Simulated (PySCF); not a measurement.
Isomers of C6H8Si, mass 108.040 u with the commonest isotopes. Theory: PySCF 2.14.0, PBE0-D3(BJ)/def2-SVP geometry optimisation, gas phase. One conformer each, none proved a minimum here; rigid rotors.

Task: Order these by radius of gyration √(Σ m r²/M), smallest first.
A. Si(CCH)2Me2 (`C#C[Si](C)(C)C#C`)
B. `C#C[SiH]1CC=CC1`
C. phenylsilane, `[SiH3]C1=CC=CC=C1`

Result: B (1.963 Å), C (1.996 Å), A (2.032 Å).

Task: Order these by out-of-plane moment Σ m c² = (Ia + Ib − Ic)/2, largest first.
A. Si(CCH)2Me2, `[Si](C#C)(C#C)(C)C`
B. phenylsilane, `[SiH3]c1ccccc1`
C. `C#C[SiH]1CC=CC1`

Result: A (80.11 u·Å²), C (37.62 u·Å²), B (2.94 u·Å²).

Task: Order these by rotational constant C, largest first.
A. Si(CCH)2Me2 (`C([Si](C)(C)C#C)#C`)
B. `C#C[SiH]1CC=CC1`
C. phenylsilane (`[SiH3]c1ccccc1`)

Result: A (1380 MHz), B (1334 MHz), C (1182 MHz).

```tsv
SMILES	point group	Ia (u·Å²)	Ib (u·Å²)	Ic (u·Å²)	κ	μa (D)	μb (D)	μc (D)
[SiH3]c1ccccc1	Cs	94.39	338.90	427.41	-0.85	0.93	0.02	0.00
C#C[Si](C)(C)C#C	–	218.48	307.84	366.10	-0.44	0.01	0.45	0.00
C#C[SiH]1CC=CC1	Cs	116.68	337.43	378.88	-0.89	0.06	0.00	0.36
```

Cost: 3 timed runs behind this (PBE0-D3(BJ)/def2-SVP geometry optimisation; inputs of 15 atoms) took 54 s to 2.2 min of wall time each, on one thread of AMD EPYC (where recorded). Some hosts were shared, so the times are rough.
